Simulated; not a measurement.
The numbers below are computed, except where a source is named.
All-electron atom: the rutherfordium ion Rf4+ in [Xe] 4f14 5d10 5f14 6p6 7s2 (not the ground configuration).

Code: a radial shooting solver on a logarithmic mesh with Libxc functionals. Model: Dirac Kohn-Sham, LDA (Slater exchange, Perdew-Wang correlation), spin-unpolarised, spherical densities, point nucleus.

Energy parts (eV):
part                       energy
total                 -1054471.16
kinetic                1414341.16
electron-nucleus      -2832679.59
Hartree                 379806.54
exchange-correlation    -15939.26

Orbitals (lengths in bohr, moments of r in powers of bohr; r(max) is where P^2 peaks; r(90%) holds 90 % of the orbital's charge):
orbital,occ.,eigenvalue (eV),r(90%),r(max)
1s1/2,2,-157726.7,0.0211,0.006313
2s1/2,2,-30987.77,0.0739,0.03965
2p1/2,2,-29974.07,0.0632,0.02711
2p3/2,4,-22770.97,0.0792,0.03778
3s1/2,2,-8153.199,0.180,0.1131
3p1/2,2,-7697.416,0.172,0.1038
3p3/2,4,-5984.948,0.202,0.1247
3d3/2,4,-5308.918,0.179,0.09486
3d5/2,6,-4991.603,0.187,0.1002
4s1/2,2,-2259.436,0.374,0.2506
4p1/2,2,-2048.128,0.374,0.2456
4p3/2,4,-1574.877,0.430,0.2848
4d3/2,4,-1254.078,0.429,0.2709
4d5/2,6,-1172.460,0.445,0.2815
4f5/2,6,-749.3596,0.433,0.2328
4f7/2,8,-726.1646,0.440,0.2373
5s1/2,2,-576.4386,0.739,0.5052
5p1/2,2,-487.4313,0.765,0.5139
5p3/2,4,-359.7937,0.883,0.5905
5d3/2,4,-232.8365,0.974,0.6196
5d5/2,6,-214.2368,1.01,0.6429
5f5/2,6,-71.1577,1.38,0.7328
5f7/2,8,-68.0069,1.42,0.7479
6s1/2,0,-128.5205,1.58,1.039
6p1/2,2,-99.9687,1.73,1.110
6p3/2,4,-76.7964,2.05,1.306
6d3/2,0,-44.3258,2.68,1.605
6d5/2,0,-42.2003,2.79,1.678
6f5/2,0,-18.7883,4.81,2.921
6f7/2,0,-18.6080,4.86,2.963
7s1/2,2,-40.9237,3.43,2.292
7p1/2,0,-33.2215,3.85,2.566
7p3/2,0,-28.5099,4.36,2.959

The highest occupied level is 7s1/2 at -40.924 eV. The configuration is held as typed, so some empty levels lie below it. The density falls to 0.001 e/bohr^3 at r = 3.84 bohr.

Timing: the calculation behind this took 0.26 s on one thread (processor not recorded).
